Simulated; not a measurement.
Reactions of `[NH2][GeH2][CH]=S`.

Isolated molecules relaxed with PBE0-D4/def2-TZVP; ΔE leaves out vibrations. CBS: MP2 limit from def2 TZ/QZ plus the TZ coupled-cluster correction, frozen cores. This one scheme is used for every species. Functionals use def2-TZVPP. Elements past krypton have def2 core potentials. For Ge, I outer-core shells are correlated without core-valence functions, which leaves a few kJ/mol of doubt a bond. Scalar relativity is left out up to krypton. One conformer a species, not always the lowest.

```csv
reaction,B2PLYP (eV),CCSD/CBS(def2) (eV),ωB97X-V (eV),CCSD(T)/CBS(def2) (eV)
`[NH2][GeH2][CH]=S` + `[OH][AlH2]` → `[AlH2][O]C=S` + `[NH2][GeH3]`,0.09,0.23,0.06,0.23
`[NH2][GeH2][CH]=S` + `N[SiH](O)F` → `[NH2][GeH2][O][SiH](N)F` + `C=S`,-0.73,-0.72,-0.77,-0.71
`[NH2][GeH2][CH]=S` + `FCS` → `[NH2][GeH2][S]CF` + `C=S`,-0.68,-0.67,-0.70,-0.68
`[NH2][GeH2][CH]=S` + H₂ → `[NH2][GeH3]` + `C=S`,-0.31,-0.30,-0.31,-0.24
`[NH2][GeH2][CH]=S` + `[NH2][GeH2][NH2]` → `[NH2][GeH2][NH][GeH2][NH2]` + `C=S`,-0.35,-0.38,-0.39,-0.38
`[NH2][GeH2][CH]=S` + `I[SiH]1CO1` → `S=[CH][GeH3]` + `N[Si]1(I)CO1`,-0.69,-0.73,-0.72,-0.71
`[NH2][GeH2][CH]=S` + `N[SiH2][SiH2]F` → `N[SiH2][GeH2][NH2]` + `F[SiH2]C=S`,-0.31,-0.31,-0.28,-0.31
```

Largest T1 diagnostic: 0.018, for `[AlH2][O]C=S`.

Wall times of runs on species here (2 to 14 atoms): PBE0-D4/def2-TZVPP single point (18 runs), 0.05 to 7.5 s each on 2 to 4 threads, plus one NVIDIA H100 GPU for 2 of the runs; PBE0-D4/def2-TZVP vibrational analysis (13 runs), 0.15 s to 2.7 min each on 2 to 4 threads. They ran on various AMD EPYC, Arm Neoverse and Intel Xeon processors (where recorded). Some hosts and some GPUs were shared, and the program was a development build.
